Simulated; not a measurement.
Start from `O[SiH2]/C(O)=C\Cl` and change one atom or group (the configuration at the double bond changes too) to get `O/[C]([AlH2])=C\Cl`.

PBE0-D4/def2-TZVP geometries, multiplicity 1. Each molecule was computed in one conformer, which needn't be the lowest.

```tsv
property	`O[SiH2]/C(O)=C\Cl`
size of the dipole moment (PBE/def2-TZVPP) / D	2.66
HOMO energy (B3LYP/def2-TZVPP) / eV	-6.32
HOMO–LUMO gap (B3LYP/def2-TZVPP) / eV	5.87
HOMO energy (PBE/def2-TZVPP) / eV	-5.35
HOMO–LUMO gap (PBE/def2-TZVPP) / eV	4.23
size of the dipole moment (B3LYP/def2-TZVPP) / D	2.75
```

**Question.** Give the same properties after the change, and the shifts. (Estimate.)

**Answer.** The program gave:
```
                                        property  `O/[C]([AlH2])=C\Cl`  shift
  size of the dipole moment (PBE/def2-TZVPP) / D                  0.37  -2.29
             HOMO energy (B3LYP/def2-TZVPP) / eV                 -6.70  -0.38
           HOMO–LUMO gap (B3LYP/def2-TZVPP) / eV                  4.68  -1.19
               HOMO energy (PBE/def2-TZVPP) / eV                 -5.78  -0.43
             HOMO–LUMO gap (PBE/def2-TZVPP) / eV                  3.21  -1.02
size of the dipole moment (B3LYP/def2-TZVPP) / D                  0.47  -2.28
```

With PBE0 the HOMO falls by 0.37 eV and the LUMO falls by 1.61 eV, so the gap narrows by about 1.24 eV. PBE moves the HOMO by -0.43 eV and ωB97M-V by -0.35 eV. Dipoles are sizes alone; their direction can turn.

B3LYP here is the variant with VWN-RPA as its local correlation; programs differ in this.

Positive LUMOs are unbound, so they and the gaps depend on the basis.

Wall-clock times of runs on species here (9 to 11 atoms): PBE0-D4/def2-TZVPP single point (2 runs), 2.5 to 4.1 s each; wB97M-V/def2-TZVPP single point (2 runs), 9 to 16 s each; PBE0-D4/def2-TZVP relaxation (2 runs), 22 to 36 s each. They ran on 4 threads of Arm Neoverse V1 or Arm Neoverse V2. The hosts were shared with other jobs. The program was a development build.
